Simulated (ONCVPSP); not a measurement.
## bismuth: ONCV pseudisation with PBE, scalar-relativistic reference atom.

ONCVPSP 4.0.1 was run on this input:

```
# ATOM AND REFERENCE CONFIGURATION
# atsym  z   nc   nv     iexc    psfile
  Bi 83.00   12    3        4      upf
#
#   n    l    f
    1    0    2.00
    2    0    2.00
    2    1    6.00
    3    0    2.00
    3    1    6.00
    3    2   10.00
    4    0    2.00
    4    1    6.00
    4    2   10.00
    4    3   14.00
    5    0    2.00
    5    1    6.00
    5    2   10.00
    6    0    1.00
    6    1    4.00
#
# PSEUDOPOTENTIAL AND OPTIMIZATION
# lmax
    2
#
#   l,   rc,      ep,       ncon, nbas, qcut
    0    1.75    0.00    4    8    4.70
    1    2.10    0.00    4    7    3.90
    2    1.80    0.00    3    8    9.60
#
# LOCAL POTENTIAL
# lloc, lpopt,  rc(5),   dvloc0
    4    5    1.20    4.00
#
# VANDERBILT-KLEINMAN-BYLANDER PROJECTORs
# l, nproj, debl
    0    2    2.60
    1    2    3.40
    2    2    3.90
#
# MODEL CORE CHARGE
# icmod, fcfact, rcfact
    0    0.00    0.00
#
# LOG DERIVATIVE ANALYSIS
# epsh1, epsh2, depsh
   -3.00    5.00    0.02
#
# OUTPUT GRID
# rlmax, drl
    6.00    0.01
#
# TEST CONFIGURATIONS
# ncnf
    4
# nvcnf
#   n    l    f
    3
    5    2   10.00
    6    0    2.00
    6    1    3.00
#
    3
    5    2   10.00
    6    0    2.00
    6    1    2.00
#
    3
    5    2   10.00
    6    0    2.00
    6    1    1.00
#
    3
    5    2    9.00
    6    0    2.00
    6    1    3.00
#
```

Command:

```bash
oncvpsp.x < Bi.dat > Bi.out
```

Resulting log (shortened: citation, most of the input echo, consistency checks and plot data are left out):

```
ONCVPSP  (Optimized Norm-Conservinng Vanderbilt PSeudopotential)
scalar-relativistic version 4.0.1

#   n    l    f        energy (Ha)
    1    0    2.00    -3.3328198E+03
    2    0    2.00    -5.9885868E+02
    2    1    6.00    -5.1214567E+02
    3    0    2.00    -1.4460706E+02
    3    1    6.00    -1.1984098E+02
    3    2   10.00    -9.5006628E+01
    4    0    2.00    -3.3242585E+01
    4    1    6.00    -2.5130377E+01
    4    2   10.00    -1.5869368E+01
    4    3   14.00    -5.6725999E+00
    5    0    2.00    -5.8632701E+00
    5    1    6.00    -3.5868097E+00
    5    2   10.00    -1.0547563E+00
    6    0    1.00    -5.6963912E-01
    6    1    4.00    -1.9267497E-01

Reference configufation results
  iterations    20
  all-electron total energy (Ha)   -2.15304003D+04

Begin loop to  construct optimized pseudo wave functions
and semi-local pseudopoentials for all angular momenta

   Wellstate for l =  0  n =  8
     eigenvalue =   2.0304
     asymptotic potential =   2.5304
     half-point radius =  3.9072

Calculating optimized projector #   1

 for l=   0

    Fraction of norm inside rc  0.304544
    Optimizing pswf for qcut=   4.71 a_B^-1,  ecut=  11.10 Ha
    Residual kinetic energy error=  2.98D-04 Ha
 ERROR pspot:  first pseudo wave function has node,          program will stop
 ERROR pspot: try changing psp parameters for this l
```

The run stopped because the optimised pseudo-wave of the first projector has a node, so the radial equation cannot be inverted for a potential.

The run took about 0.27 s on one core of a shared server CPU.
